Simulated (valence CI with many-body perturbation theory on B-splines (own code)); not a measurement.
# Questions on Bk²⁵⁺

Computed by valence CI with perturbative core correlation (CI+MBPT): four valence electrons over a frozen Dirac-Fock core [Xe] 4f14, radial functions for each j: 7 s, 7 p, 8 d, 6 f, 4 g, 1 h, with the one-electron correlation potential Σ1 (screened to all orders), the two-electron term Σ2, the three-electron term Σ3, Breit, model QED; selected single and double excitations, second order for the rest, scaled by the run's own slope (own B-spline code, finite nucleus).

No measured spectrum was set against this ion. As an estimate, terms of the open shell hold to 2 to 4 % of their energy, and close levels can change places. Excitations out of the core, of the other parity, are not computed and may begin above about 90.3 eV (a cautious bound); beyond it only levels of the ground parity were kept, without lifetimes.

Levels are named by their leading jj configuration (3d3/2^4 stands for four electrons in 3d with j = 3/2), which in mixed levels can hold well under half, so a name can repeat and another be missing.

Rates and lifetimes use the calculated energies. Strong lines usually hold to 10 to 20 %, long lifetimes can be off by a factor of two.

Task: What is the ground level?

Result: (5d3/2^4) J=0, composition 59 % 5d4 3P + 27 % 5d4 5D + 13 % 5d4 1S.

Task: How well does LS coupling describe the low levels?

Result: Among the lowest 20 levels the leading LS term, summed over configurations, holds 48 % on average. For single configurations the figures are 48 % in LS and 96 % in jj coupling. Terms mix most in the J = 4 level at 16.08 eV, where the leading one holds 28 %.

Task: Name the longest-lived excited levels whose lifetime is computed, and their main decay.

Result: (5d3/2^3 5d5/2) J=3 at 17.24 eV lives 92.9 ms, mostly by M1 to (5d3/2^3 5d5/2) J=4. The lifetime of (5d3/2^3 5d5/2) J=4 is too uncertain to give, and may be longer.

Task: What is the ionisation energy?

Result: 701.99 eV; NIST lists 700 ± 4 eV (theoretical).

Time and hardware: the calculation behind this took 3.9 min of wall time on one thread of Intel Xeon at 2.3 GHz. The host was shared with other jobs, which can slow a run.
